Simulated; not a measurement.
Consider the ligand exchange at the Si–N bond: `[SiH3]N[SiH2][SiH2]Cl` + `C#C[SiH2]S` → `C#C[SiH2]S[SiH3]` + `N[SiH2][SiH2]Cl`.

Program: an electronic-structure code. Geometries: PBE0-D4/def2-TZVP. ΔE: electronic, gas phase. CCSD(T)/CBS is the MP2 limit (def2-TZVPP, def2-QZVPP) plus CCSD(T) − MP2 in def2-TZVPP, frozen cores. Functionals use def2-TZVPP. One conformer a species, not always the lowest.

CCSD(T)/CBS gives -2.8 kcal/mol.

Another level gave -4.9 kcal/mol. Which?
A. r2SCAN-D4/def2-TZVPP
B. B2PLYP/def2-TZVPP
C. CCSD/def2-TZVPP
D. PBE-D4/def2-TZVPP

D. PBE-D4 -4.9, B2PLYP -2.6, r2SCAN-D4 -3.8, CCSD/def2-TZVPP -1.6 kcal/mol.

Largest T1 diagnostic among the species: 0.012.

In def2-TZVPP, CCSD(T) changes the Hartree–Fock value by −1.2 kcal/mol (the triples alone add −0.5 kcal/mol) and MP2 changes it by −2.2 kcal/mol.

CCSD(T)/CBS has its own doubt, a few kJ/mol and more with outer-core shells, so smaller differences from it don't rank the levels.

Wall times of runs on species here (8 to 13 atoms): PBE-D4/def2-TZVPP single point (4 runs), 2.4 to 6 s each; CCSD(T)/def2-TZVPP single point (4 runs), 66 s to 10 min each. They ran on 2 to 4 threads of various Arm Neoverse and Intel Xeon processors. The hosts were shared, and the program was a development build.
